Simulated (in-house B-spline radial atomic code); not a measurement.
The outermost shell (largest non-relativistic mean radius) with and without relativity; Dirac values are averaged over j. Computed with a radial B-spline atomic code at the basis-set limit: non-relativistic Hartree-Fock and Dirac-Hartree-Fock, averages of the configuration (point nuclei without relativity, finite nuclei with it).

```csv
ion,configuration,outermost shell,radius non-relativistic (bohr),radius Dirac (bohr),radius change (%),level non-relativistic (eV),level Dirac (eV),spin-orbit splitting (eV)
Be2+,1s2,1s,0.41414,0.41404,-0.024894,-154.210,-154.24,-
Mg2+,[He] 2s2 2p6,?,?,?,?,?,?,?
Ca2+,[Ne] 3s2 3p6,3p,1.2643,1.2629,-0.11429,-51.071,-51.076,0.42198
Sr2+,[Ar] 3d10 4s2 4p6,?,?,?,?,?,?,?
Ba2+,[Kr] 4d10 5s2 5p6,5p,1.9262,1.9028,-1.2135,-35.971,-36.227,2.303
Ra2+,[Xe] 4f14 5d10 6s2 6p6,6p,2.1315,2.0576,-3.469,-32.964,-33.892,6.4354
```

(1) Fill in the row of Mg2+.

(2) Fill in the row of Sr2+.

(3) Which member changes most?

## Answers

(1) outermost shell: 2s; radius non-relativistic (bohr): 0.69036; radius Dirac (bohr): 0.68867; radius change (%): -0.24558; level non-relativistic (eV): -121.987; level Dirac (eV): -122.36.

(2) outermost shell: 4p; radius non-relativistic (bohr): 1.5632; radius Dirac (bohr): 1.5548; radius change (%): -0.5382; level non-relativistic (eV): -42.956; level Dirac (eV): -43.061; spin-orbit splitting (eV): 1.2765.

(3) Radium (Ra2+): its 6p shell contracts by 3.5 %.

Time and hardware: 12 timed runs behind this took 0.01 to 1.7 s of wall time each (median 0.24 s), on one thread (processor not recorded).
